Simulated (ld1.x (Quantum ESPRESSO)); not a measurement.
Building the TM semilocal potential for americium (PBE, scalar-relativistic).

ld1.x (Quantum ESPRESSO) 7.5 input, shortened:

```
&input
   title='Am', zed=95., rel=1, dft='PBE', iswitch=3,
   config='[Rn] 5f6.5 6d0.5 7s2 7p0'
 /
 &inputp
   pseudotype=1, tm=.true., lloc=1,
   nlcc=.true., rcore=0.60
 /
4
7S  1  0   2.00   0.00  2.32  2.32  0.0
6D  3  2   0.50   0.00  3.80  3.80  0.0
5F  4  3   6.50   0.00  1.15  1.15  0.0
6P  2  1   6.00   0.00  2.00  2.00  0.0
 &test
   configts(1)='5f6.5 6p6 6d0.5 7s2 7p0'
 /
```

All-electron outer shells of the reference configuration (PBE, scalar-relativistic, ld1.x):

```csv
shell,level (eV),outermost node (bohr),outermost maximum (bohr)
5d,-113.37,0.41,0.75
6s,-52.44,0.73,1.26
6p,-24.12,0.83,1.52
5f,-4.24,0.41,0.95
7s,-4.19,1.65,3.35
6d,-1.65,1.00,2.36
7p,-1.05,2.12,5.00
```

Task: Estimate the cutoffs (Ry, on a coarse ladder) from which the occupation-weighted sum of valence levels, in a spherical-Bessel basis at the reference potential, stays within 10 and 1 mRy of its value at 400 Ry.

Result: 160 Ry and 180 Ry.

Task: Which valence shell sets the plane-wave cutoff?

Result: 5f: its level needs 160 Ry to come within 1 mRy, against 45 Ry for 6p.

Its largest configuration-test error is -58 meV (5f7 6p6 6d0 7s0 7p0). 1 of 7 tests not solved or not reliable. Not counted: 5f7 6p6 6d0 7s1 7p1 (solver errors, printed error -7.7 eV).

Time and hardware: the calculation behind this took 2.8 s of wall time on one thread (processor not recorded).
